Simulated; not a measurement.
Frontier orbitals of C2H8ClInSe (`[CH3][In-]([CH3])([Cl])[SeH2+]`).

```xyz
13

C    -2.027    0.117   -1.052
In   -0.246    0.446    0.091
C     1.716    1.249   -0.224
Cl   -0.785    0.495    2.439
Se    0.522   -2.439    0.479
H    -1.798   -0.331   -2.019
H    -2.694   -0.540   -0.494
H    -2.537    1.068   -1.218
H     2.325    1.053    0.658
H     1.655    2.329   -0.371
H     2.187    0.805   -1.101
H     1.822   -2.051    1.041
H    -0.139   -2.203    1.771
```

Total charge 0; spin multiplicity 1. Correlated methods include outer-core shells of In, Se, which these sets cover unevenly. Scalar relativity is left out up to krypton. In takes the def2 core potential. The geometry is a stationary point of PBE0-D4/def2-TZVP. It is one conformer, not always the lowest. Basis def2-TZVPP, the Gaussian-basis code of the program.

| functional | HOMO (eV) | LUMO (eV) | gap (eV) |
| --- | --- | --- | --- |
| PBE | -6.07 | -1.61 | 4.46 |
| PBE0 | -7.29 | -0.71 | 6.58 |
| B3LYP | -7.05 | -0.98 | 6.07 |
| r2SCANh | -6.79 | -1.04 | 5.75 |
| LC-ωPBE | -9.97 | 1.55 | 11.52 |
| ωB97M-V | -9.47 | 1.08 | 10.55 |

A quarter of exact exchange (PBE0) shifts PBE's HOMO by −1.22 eV and its LUMO by +0.90 eV; full exchange at long range (ωB97M-V) shifts them by −3.40 and +2.68 eV. The gap opens from 4.46 to 10.54 eV, since occupied levels lose self-interaction and empty ones feel all the electrons. A positive LUMO is unbound and depends on the basis.

B3LYP here is the variant with VWN-RPA as its local correlation; programs differ in this. LC-ωPBE has ω = 0.4 bohr⁻¹.

Wall times of runs on this molecule (13 atoms): LC-wPBE/def2-TZVPP single point, 6 s; PBE0-D4/def2-TZVPP single point, 9 s; B97M-V/def2-TZVPP single point, 20 s; wB97M-V/def2-TZVPP single point, 30 s; PBE0-D4/def2-TZVP relaxation, 6.9 min; PBE0-D4/def2-TZVP vibrational analysis, 7.7 min. They ran on 4 threads of Arm Neoverse V1. The hosts were shared, so the times are rough. The program was a development build.
